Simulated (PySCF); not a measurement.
C₅H₁₅Si₂, charge +1, singlet, at a GFN2-xTB geometry (a state made from the parent by changing its charge); CASSCF(6,5)+NEVPT2/STO-3G (PySCF).

PySCF was given this input:
```python
from pyscf import gto, scf, mcscf, mrpt
import numpy

mol = gto.M(
    atom='''
C     2.29220132   -1.01395794    1.30835673
Si    1.25766381   -0.04027714    0.05403459
C     2.44767939    0.84506497   -1.12562590
Si   -1.14232163    0.04043890   -0.04447343
C    -1.64413418   -1.40631457   -1.17742374
C    -1.74347967   -0.17001079    1.75027959
C    -1.57340550    1.74733327   -0.77095291
H     1.69051949   -1.41869049    2.11936213
H     2.79516408   -1.85384409    0.83059391
H     3.06747675   -0.39214438    1.75521597
H     3.20081609    0.16341141   -1.51998451
H     1.93548607    1.29353058   -1.97435651
H     2.98071244    1.64492616   -0.61298484
H    -1.32569586   -2.36706469   -0.78210015
H    -2.72537047   -1.44729092   -1.28013657
H    -1.23322643   -1.30634609   -2.17836352
H    -1.37072137    0.61435055    2.40346995
H    -1.44580312   -1.12524262    2.17366711
H    -2.82872839   -0.12933773    1.79173877
H    -1.17745904    1.87914509   -1.77401984
H    -2.65149413    1.86777652   -0.83729912
H    -1.19963479    2.56186609   -0.15646175
''',
    basis='sto-3g',
    charge=1,
    verbose=4,
)

mf = scf.RHF(mol)
mf.kernel()
mc = mcscf.CASSCF(mf, 5, 6)
mc.fix_spin_(ss=0.0)
mc.kernel()
occ = numpy.linalg.eigvalsh(mc.fcisolver.make_rdm1(mc.ci, mc.ncas, mc.nelecas))[::-1]
ss = mc.fcisolver.spin_square(mc.ci, mc.ncas, mc.nelecas)[0]
print('natural occupations', occ.round(4), ' <S^2>', round(ss, 4))
e2 = mrpt.NEVPT(mc).kernel()
print('E(NEVPT2) = %.10f' % (mc.e_tot + e2))
```

It wrote (shortened):

```
PySCF version 2.14.0

[INPUT] verbose = 4
[INPUT] num. atoms = 22
[INPUT] num. electrons = 72
[INPUT] charge = 1
[INPUT] spin (= nelec alpha-beta = 2S) = 0
[INPUT] symmetry False subgroup None
[INPUT] Mole.unit = angstrom
[INPUT] Symbol           X                Y                Z      unit          X                Y                Z       unit  Magmom
[...]
nuclear repulsion = 445.964961537168
number of shells = 40
number of NR pGTOs = 174
number of NR cGTOs = 58
basis = sto-3g
ecp = {}

******** <class 'pyscf.scf.hf.RHF'> ********
method = RHF
initial guess = minao
damping factor = 0
level_shift factor = 0
DIIS = <class 'pyscf.scf.diis.CDIIS'>
diis_start_cycle = 1
diis_space = 8
diis_damp = 0
SCF conv_tol = 1e-09
SCF conv_tol_grad = None
SCF max_cycles = 50
direct_scf = True
direct_scf_tol = 1e-13
Set gradient conv threshold to 3.16228e-05
Initial guess from minao.
init E= -767.095153345272
[...]
cycle= 1 E= -766.862654843514  delta_E= 0.232  |g|= 0.293  |ddm|= 5.13
[...]
cycle= 2 E= -766.904653994451  delta_E= -0.042  |g|= 0.073  |ddm|= 0.636
[...]
cycle= 3 E= -766.907639357038  delta_E= -0.00299  |g|= 0.0196  |ddm|= 0.156
[...]
cycle= 4 E= -766.907846691153  delta_E= -0.000207  |g|= 0.00231  |ddm|= 0.0469
[...]
cycle= 5 E= -766.907850658922  delta_E= -3.97e-06  |g|= 0.000596  |ddm|= 0.00498
[...]
cycle= 6 E= -766.907850962002  delta_E= -3.03e-07  |g|= 9.25e-05  |ddm|= 0.00153
[...]
cycle= 7 E= -766.907850968995  delta_E= -6.99e-09  |g|= 1.83e-05  |ddm|= 0.000252
[...]
cycle= 8 E= -766.907850969209  delta_E= -2.14e-10  |g|= 3.39e-06  |ddm|= 4.35e-05
[...]
Extra cycle  E= -766.907850969213  delta_E= -3.87e-12  |g|= 1.2e-06  |ddm|= 8.18e-06
converged SCF energy = -766.907850969213

******** <class 'pyscf.mcscf.mc1step.CASSCF'> ********
CAS (3e+3e, 5o), ncore = 33, nvir = 20
max_cycle_macro = 50
max_cycle_micro = 4
conv_tol = 1e-07
conv_tol_grad = None
orbital rotation max_stepsize = 0.02
orbital rotation threshold for CI restart = 0.01
augmented hessian ah_max_cycle = 30
augmented hessian ah_conv_tol = 1e-12
augmented hessian ah_linear dependence = 1e-14
augmented hessian ah_level shift = 1e-08
augmented hessian ah_start_tol = 2.5
augmented hessian ah_start_cycle = 3
augmented hessian ah_grad_trust_region = 3
kf_trust_region = 3
kf_interval = 4
ci_response_space = 4
ci_grad_trust_region = 3
with_dep4 0
natorb = False
canonicalization = True
sorting_mo_energy = False
ao2mo_level = 2
internal_rotation = False
******** <class 'pyscf.fci.addons.SpinPenaltyFCISolver'> ********
max. cycles = 50
conv_tol = 1e-08
davidson only = True
linear dependence = 1e-12
level shift = 0.001
max iter space = 12
nroots = 1
pspace_size = 400
spin = None
CASCI E = -766.911696496763  S^2 = 0.0000000
Set conv_tol_grad to 0.000316228
macro iter   1 ( 21 JK    4 micro), CASSCF E = -766.916621789201  dE = -4.92529244e-03  S^2 = 0.0000000
               |grad[o]|=0.00808  |grad[c]|=0.0187  |ddm|=0.0214  |maxRot[o]|=0.314
macro iter   2 ( 12 JK    3 micro), CASSCF E = -766.918321223315  dE = -1.69943411e-03  S^2 = 0.0000000
               |grad[o]|=0.00782  |grad[c]|=0.0104  |ddm|=0.00696  |maxRot[o]|=0.128
macro iter   3 ( 21 JK    4 micro), CASSCF E = -766.918975330960  dE = -6.54107645e-04  S^2 = 0.0000000
               |grad[o]|=0.00504  |grad[c]|=0.00905  |ddm|=0.00702  |maxRot[o]|= 0.23
macro iter   4 ( 12 JK    3 micro), CASSCF E = -766.919361332412  dE = -3.86001452e-04  S^2 = 0.0000000
               |grad[o]|=0.00364  |grad[c]|=0.00616  |ddm|=0.0108  |maxRot[o]|=0.134
macro iter   5 ( 12 JK    3 micro), CASSCF E = -766.919880026496  dE = -5.18694084e-04  S^2 = 0.0000000
               |grad[o]|=0.00347  |grad[c]|=0.0114  |ddm|=0.0138  |maxRot[o]|=0.135
macro iter   6 ( 12 JK    3 micro), CASSCF E = -766.920480387117  dE = -6.00360621e-04  S^2 = 0.0000000
               |grad[o]|=0.00375  |grad[c]|=0.0104  |ddm|=0.0141  |maxRot[o]|=0.128
macro iter   7 ( 17 JK    4 micro), CASSCF E = -766.920777795950  dE = -2.97408833e-04  S^2 = 0.0000000
               |grad[o]|=0.00413  |grad[c]|=0.0216  |ddm|=0.00681  |maxRot[o]|=0.103
macro iter   8 ( 12 JK    3 micro), CASSCF E = -766.920966248209  dE = -1.88452258e-04  S^2 = 0.0000000
               |grad[o]|=0.00371  |grad[c]|=0.00825  |ddm|=0.00359  |maxRot[o]|=0.0978
macro iter   9 (  7 JK    2 micro), CASSCF E = -766.921317699961  dE = -3.51451752e-04  S^2 = 0.0000000
               |grad[o]|=0.00333  |grad[c]|=0.00274  |ddm|=0.00404  |maxRot[o]|=0.0698
macro iter  10 (  7 JK    2 micro), CASSCF E = -766.921583621053  dE = -2.65921093e-04  S^2 = 0.0000000
               |grad[o]|=0.00299  |grad[c]|=0.00483  |ddm|=0.00299  |maxRot[o]|=0.0698
macro iter  11 (  7 JK    2 micro), CASSCF E = -766.921770613346  dE = -1.86992293e-04  S^2 = 0.0000000
               |grad[o]|=0.00264  |grad[c]|=0.00461  |ddm|=0.00167  |maxRot[o]|=0.0698
macro iter  12 (  7 JK    2 micro), CASSCF E = -766.921931696619  dE = -1.61083273e-04  S^2 = 0.0000000
               |grad[o]|=0.00241  |grad[c]|=0.00497  |ddm|=0.000892  |maxRot[o]|=0.0698
macro iter  13 ( 17 JK    4 micro), CASSCF E = -766.922058796905  dE = -1.27100286e-04  S^2 = 0.0000000
               |grad[o]|=0.00224  |grad[c]|=0.00639  |ddm|=0.00499  |maxRot[o]|=0.117
macro iter  14 (  7 JK    2 micro), CASSCF E = -766.922179866012  dE = -1.21069106e-04  S^2 = 0.0000000
               |grad[o]|=0.00174  |grad[c]|=0.00515  |ddm|=0.000462  |maxRot[o]|=0.0698
macro iter  15 (  7 JK    2 micro), CASSCF E = -766.922293717241  dE = -1.13851230e-04  S^2 = 0.0000000
               |grad[o]|=0.00157  |grad[c]|=0.00559  |ddm|=0.00101  |maxRot[o]|=0.0698
macro iter  16 (  7 JK    2 micro), CASSCF E = -766.922398764557  dE = -1.05047316e-04  S^2 = 0.0000000
               |grad[o]|=0.00147  |grad[c]|=0.0052  |ddm|=0.00142  |maxRot[o]|=0.0698
macro iter  17 (  7 JK    2 micro), CASSCF E = -766.922495223748  dE = -9.64591907e-05  S^2 = 0.0000000
               |grad[o]|=0.00148  |grad[c]|=0.00433  |ddm|=0.00156  |maxRot[o]|=0.0697
[...]
macro iter  42 ( 21 JK    4 micro), CASSCF E = -766.922823380894  dE = -3.45387843e-06  S^2 = 0.0000000
               |grad[o]|=0.000204  |grad[c]|=0.00104  |ddm|=0.000787  |maxRot[o]|=0.0612
macro iter  43 (  6 JK    2 micro), CASSCF E = -766.922825700400  dE = -2.31950571e-06  S^2 = 0.0000000
               |grad[o]|=0.000192  |grad[c]|=0.000119  |ddm|=0.000292  |maxRot[o]|=0.0231
macro iter  44 (  4 JK    1 micro), CASSCF E = -766.922826038150  dE = -3.37750180e-07  S^2 = 0.0000000
               |grad[o]|=5.53e-05  |grad[c]|=0.000343  |ddm|=6.46e-05  |maxRot[o]|=0.011
macro iter  45 (  4 JK    1 micro), CASSCF E = -766.922826112206  dE = -7.40561745e-08  S^2 = 0.0000000
               |grad[o]|=3.84e-05  |grad[c]|=0.000173  |ddm|=8.46e-05  |maxRot[o]|=0.00486
1-step CASSCF converged in  45 macro (456 JK 117 micro) steps
CASSCF canonicalization
Density matrix diagonal elements [1.99444653 1.99848538 1.97618866 0.01292271 0.01795672]
CASSCF energy = -766.922826112206
CASCI E = -766.922826112206  E(CI) = -8.22342204815948  S^2 = 0.0000000
natural occupations [1.9988 1.9948 1.9759 0.0178 0.0128]  <S^2> 0.0

******** <class 'pyscf.mrpt.nevpt2.NEVPT'> ********
NEVPT2 (3e+3e, 5o), ncore = 33, nvir = 20
root = 0
Natural occ [1.9988387  1.99475826 1.97588052 0.01775299 0.01276954]
Natural orbital (expansion on meta-Lowdin AOs) in CAS space
               #1        #2        #3        #4        #5
0 C 1s           0.00005  -0.00043  -0.00083   0.00065  -0.00001
0 C 2s           0.00474  -0.13087   0.02804  -0.04653   0.00093
0 C 2px         -0.00427   0.27774  -0.01033   0.07501  -0.00273
0 C 2py         -0.24775  -0.23197  -0.00217  -0.05442  -0.04588
0 C 2pz         -0.19720   0.28552  -0.00084   0.06508  -0.03780
1 Si 1s         -0.00003   0.00034  -0.00021   0.00077  -0.00003
1 Si 2s          0.00153  -0.02420  -0.00872  -0.00462   0.00021
1 Si 3s          0.01525  -0.50786  -0.63927   0.35816  -0.01332
1 Si 2px         0.00034   0.01251  -0.01286   0.01513  -0.00078
1 Si 2py         0.11651  -0.00028   0.00052  -0.00103  -0.01337
1 Si 2pz         0.08884   0.00059  -0.00043   0.00018  -0.01023
1 Si 3px         0.00494  -0.43829   0.51973  -0.41990   0.02556
1 Si 3py        -0.13558   0.01540  -0.02025   0.04534   0.77405
1 Si 3pz        -0.11044  -0.01677   0.01780   0.00860   0.59128
2 C 1s          -0.00002  -0.00043  -0.00083   0.00064  -0.00004
2 C 2s           0.00394  -0.13070   0.02820  -0.04579   0.00252
2 C 2px         -0.01155   0.31338  -0.01046   0.08224  -0.00461
2 C 2py         -0.25950   0.20696   0.00165   0.04364  -0.04935
2 C 2pz         -0.18312  -0.26668  -0.00058  -0.06230  -0.03338
3 Si 1s         -0.00000   0.00010   0.00007  -0.00082   0.00003
3 Si 2s          0.00048  -0.00431  -0.00207   0.00556  -0.00023
3 Si 3s          0.02087   0.17819  -0.19584  -0.34673   0.01284
3 Si 2px        -0.00046  -0.02309   0.01248   0.01974  -0.00085
3 Si 2py         0.00209   0.00080  -0.00037  -0.00067   0.00187
3 Si 2pz         0.00150  -0.00094   0.00056   0.00082   0.00137
3 Si 3px        -0.00065   0.12498  -0.49476  -0.69262   0.02815
3 Si 3py        -0.36790  -0.01227   0.01248   0.02425  -0.00870
3 Si 3pz        -0.27946  -0.00087  -0.02392  -0.02816  -0.00479
4 C 1s           0.00002   0.00011  -0.00048  -0.00086  -0.00030
4 C 2s           0.15189   0.00090   0.04570   0.05414   0.02913
4 C 2px          0.20770   0.05310   0.03800   0.05396   0.02862
4 C 2py          0.32782   0.02859   0.06068   0.07653   0.04577
4 C 2pz          0.26287   0.02528   0.04867   0.06173   0.03668
5 C 1s           0.00003   0.00011  -0.00048  -0.00080   0.00018
5 C 2s          -0.07025  -0.00347   0.04336   0.05004  -0.01631
5 C 2px         -0.10189   0.04931   0.03978   0.05773  -0.01795
5 C 2py         -0.02944   0.00056   0.00829   0.00853  -0.00970
5 C 2pz          0.18852  -0.01964  -0.07048  -0.08686   0.03092
6 C 1s           0.00003   0.00011  -0.00048  -0.00080   0.00018
6 C 2s          -0.07110  -0.00345   0.04344   0.05011  -0.01659
6 C 2px         -0.08497   0.04733   0.03308   0.04943  -0.01486
6 C 2py          0.18080  -0.02195  -0.06817  -0.08507   0.02844
6 C 2pz         -0.08576   0.00990   0.02996   0.03606  -0.01872
7 H 1s          -0.03838   0.02823   0.02938  -0.01722  -0.01603
8 H 1s           0.22134   0.08001  -0.00510   0.02740   0.09752
9 H 1s          -0.17739   0.08452  -0.01620   0.03032  -0.08149
10 H 1s          0.17767   0.08558  -0.01535   0.03619   0.07920
11 H 1s          0.03481   0.02856   0.02949  -0.01605   0.01737
12 H 1s         -0.22250   0.07860  -0.00628   0.01986  -0.09915
13 H 1s         -0.03455  -0.00124   0.00827   0.01645  -0.00178
14 H 1s         -0.11254  -0.03416  -0.04212  -0.06868  -0.01885
15 H 1s         -0.03454  -0.00129   0.00823   0.01640  -0.00178
16 H 1s          0.02761   0.00191   0.00918   0.01689  -0.00091
17 H 1s          0.00921   0.00119   0.00821   0.01580   0.00060
18 H 1s          0.04796  -0.03185  -0.04049  -0.06683   0.01315
19 H 1s          0.00813   0.00125   0.00829   0.01588   0.00055
20 H 1s          0.04912  -0.03187  -0.04056  -0.06683   0.01337
21 H 1s          0.02774   0.00188   0.00914   0.01676  -0.00090
<CAS-nat-orb|mo-hf>  34     24      -0.65075541
<CAS-nat-orb|mo-hf>  34     34       0.69781095
<CAS-nat-orb|mo-hf>  35     22       0.67410314
<CAS-nat-orb|mo-hf>  35     36      -0.44650619
<CAS-nat-orb|mo-hf>  36     21      -0.61636728
<CAS-nat-orb|mo-hf>  36     36       0.74275582
<CAS-nat-orb|mo-hf>  37     38       0.92334387
<CAS-nat-orb|mo-hf>  38     37       0.99430818
Sr    (-1)',   E = -0.00278005203806
Si    (+1)',   E = -0.00043437761045
Sijrs (0)  ,   E = -0.25019553992648
Sijr  (+1) ,   E = -0.01093391728366
Srsi  (-1) ,   E = -0.04321040870185
Srs   (-2) ,   E = -0.00716439147082
Sij   (+2) ,   E = -0.00146380969283
Sir   (0)' ,   E = -0.01169790788347
Nevpt2 Energy = -0.327880404607612
E(NEVPT2) = -767.2507065168
```
